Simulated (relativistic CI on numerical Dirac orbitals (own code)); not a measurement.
Level scheme of Lv87+

Computed by Dirac-Coulomb-Breit CI, KLI orbitals optimised for each configuration, model QED (radiative potential, 1s self-energy scaled to tabulated hydrogen-like ionisation energies up to Z = 110 and extrapolated), unscaled Slater integrals (own radial code, finite nucleus).

CI space (outside the closed core [Ar]): 3d¹⁰4s, 3d¹⁰4p, 3d¹⁰4d, 3d¹⁰4f, 3d¹⁰5s, 3d¹⁰5p, 3d⁹4s², 3d¹⁰5d, 3d¹⁰5f, 3d⁹4p², 3d⁸4s4p², 3d¹⁰5g, 3d⁹4s4p, 3d⁹4p4d, 3d¹⁰6s, 3d⁸4s4d², 3d⁹4p4f, 3d¹⁰6p, 3d⁸4s4f², 3d¹⁰6d, 3d⁹4d², 3d¹⁰6f, 3d⁹4s4d, 3d⁹4d4f, 3d¹⁰7s, 3d⁹4s4f, 3d⁹4f², 3d¹⁰8s, 3d⁸4s²4p, 3d⁸4s²4d, 3d⁹4s5s, 3d⁸4s²4f, 3d⁹4s5p, 3d⁸4s4p4d, 3d⁹4s5d, 3d⁸4s4p4f. Levels of other configurations are missing.

The lowest level is 3d¹⁰4s ²S1/2, with 100 % of that term; Hund's rules for 3d¹⁰4s give ²S with J = 1/2, in agreement.

| No. | Configuration | Term | J | E (Ry) | % | jj configuration (%) |
| --- | --- | --- | --- | --- | --- | --- |
| 1 | 3d¹⁰4s | ²S | 1/2 | 0.000 | 100 | 4s (100) |
| 2 | 3d¹⁰4p | ²P° | 1/2 | 16.020 | 100 | 4p1/2 (100) |
| 3 | 3d¹⁰4p | ²P° | 3/2 | 105.252 | 100 | 4p3/2 (100) |
| 4 | 3d¹⁰4d | ²D | 3/2 | 127.398 | 100 | 4d3/2 (100) |
| 5 | 3d¹⁰4d | ²D | 5/2 | 142.786 | 100 | 4d5/2 (100) |
| 6 | 3d¹⁰4f | ²F° | 5/2 | 164.963 | 100 | 4f5/2 (100) |
| 7 | 3d¹⁰4f | ²F° | 7/2 | 169.967 | 100 | 4f7/2 (100) |
| 8 | 3d¹⁰5s | ²S | 1/2 | 268.644 | 100 | 5s (100) |
| 9 | 3d¹⁰5p | ²P° | 1/2 | 276.399 | 100 | 5p1/2 (100) |
| 10 | 3d⁹4s² | ²D | 5/2 | 302.976 | 100 | 3d5/2^5 (100) |
| 11 | 3d⁹4s4p | ⁴D° | 5/2 | 316.880 | 29 | 3d5/2^5 4s 4p1/2 (100) |
| 12 | 3d⁹4s4p | ²F° | 7/2 | 318.031 | 43 | 3d5/2^5 4s 4p1/2 (100) |
| 13 | 3d⁹4s4p | ²F° | 5/2 | 318.187 | 37 | 3d5/2^5 4s 4p1/2 (100) |
| 14 | 3d⁹4s4p | ²P° | 3/2 | 318.304 | 39 | 3d5/2^5 4s 4p1/2 (99) |
| 15 | 3d¹⁰5p | ²P° | 3/2 | 318.948 | 99 | 5p3/2 (99) |
| 16 | 3d¹⁰5d | ²D | 3/2 | 329.724 | 100 | 5d3/2 (100) |
| 17 | 3d⁹4p²(1S) | ²D | 5/2 | 334.703 | 38 | 3d5/2^5 4p1/2^2 (100) |
| 18 | 3d¹⁰5d | ²D | 5/2 | 337.365 | 100 | 5d5/2 (100) |
| 19 | 3d⁹4s² | ²D | 3/2 | 343.930 | 100 | 3d3/2^3 3d5/2^6 (100) |
| 20 | 3d¹⁰5f | ²F° | 5/2 | 347.369 | 100 | 5f5/2 (100) |
| 21 | 3d¹⁰5f | ²F° | 7/2 | 350.109 | 100 | 5f7/2 (100) |
| 22 | 3d¹⁰5g | ²G | 7/2 | 355.640 | 100 | 5g7/2 (100) |
| 23 | 3d¹⁰5g | ²G | 9/2 | 356.942 | 100 | 5g9/2 (100) |
| 24 | 3d⁹4s4p | ⁴F° | 3/2 | 357.860 | 64 | 3d3/2^3 3d5/2^6 4s 4p1/2 (100) |
| 25 | 3d⁹4s4p | ²F° | 5/2 | 359.006 | 41 | 3d3/2^3 3d5/2^6 4s 4p1/2 (100) |
| 26 | 3d⁹4s4p | ²P° | 3/2 | 359.383 | 30 | 3d3/2^3 3d5/2^6 4s 4p1/2 (100) |
| 27 | 3d⁹4s4p | ⁴D° | 1/2 | 359.504 | 51 | 3d3/2^3 3d5/2^6 4s 4p1/2 (100) |
| 28 | 3d⁹4p²(1S) | ²D | 3/2 | 375.825 | 44 | 3d3/2^3 3d5/2^6 4p1/2^2 (100) |
| 29 | 3d¹⁰6s | ²S | 1/2 | 402.723 | 100 | 6s (100) |
| 30 | 3d⁹4s4p | ⁴F° | 9/2 | 406.472 | 100 | 3d5/2^5 4s 4p3/2 (100) |
| 31 | 3d¹⁰6p | ²P° | 1/2 | 407.026 | 98 | 6p1/2 (98) |
| 32 | 3d⁹4s4p | ²D° | 5/2 | 407.095 | 42 | 3d5/2^5 4s 4p3/2 (100) |
| 33 | 3d⁹4s4p | ²D° | 3/2 | 407.163 | 35 | 3d5/2^5 4s 4p3/2 (100) |
| 34 | 3d⁹4s4p | ⁴D° | 7/2 | 407.206 | 57 | 3d5/2^5 4s 4p3/2 (100) |
| 35 | 3d⁹4s4p | ²P° | 1/2 | 407.325 | 78 | 3d5/2^5 4s 4p3/2 (98) |
| 36 | 3d⁹4s4p | ²F° | 7/2 | 408.985 | 72 | 3d5/2^5 4s 4p3/2 (100) |
| 37 | 3d⁹4s4p | ²P° | 3/2 | 409.132 | 66 | 3d5/2^5 4s 4p3/2 (100) |
| 38 | 3d⁹4s4p | ²D° | 5/2 | 409.407 | 63 | 3d5/2^5 4s 4p3/2 (100) |
| 39 | 3d⁹4p²(3P) | ⁴D | 7/2 | 423.211 | 49 | 3d5/2^5 4p1/2 4p3/2 (100) |
| 40 | 3d⁹4p²(1D) | ²G | 9/2 | 423.397 | 64 | 3d5/2^5 4p1/2 4p3/2 (95) |
| 41 | 3d⁹4p²(3P) | ²P | 3/2 | 423.583 | 42 | 3d5/2^5 4p1/2 4p3/2 (98) |
| 42 | 3d⁹4p²(3P) | ²F | 5/2 | 423.660 | 41 | 3d5/2^5 4p1/2 4p3/2 (98) |
| 43 | 3d⁹4p²(1D) | ²P | 1/2 | 423.818 | 49 | 3d5/2^5 4p1/2 4p3/2 (95) |
| 44 | 3d⁹4p²(3P) | ²D | 3/2 | 423.826 | 54 | 3d5/2^5 4p1/2 4p3/2 (97) |
| 45 | 3d⁹4p²(3P) | ⁴P | 5/2 | 423.973 | 45 | 3d5/2^5 4p1/2 4p3/2 (98) |

Energies count from the lowest computed level; ° marks odd parity. Percentages are summed over parent terms; the parents shown are those of the largest component, closed shells are left out there. Filled j subshells are mostly left out of the jj labels.

The mean weight of the leading LS term, summed over parents, in these 45 levels is 73 %, and that of the leading jj configuration (from the same eigenvectors) 99 %, so jj coupling describes them better and the LS labels are nominal.

At this charge energies of transitions that change n are usually good to better than 1 %, and those within a shell (Δn = 0) to a few per cent.

LS names give the leading component of a level, which can be under half, so a name can repeat, a term be missing and a line seem to break the LS rules.

The run behind this needed 7.5 s of wall time on one thread (processor not recorded).
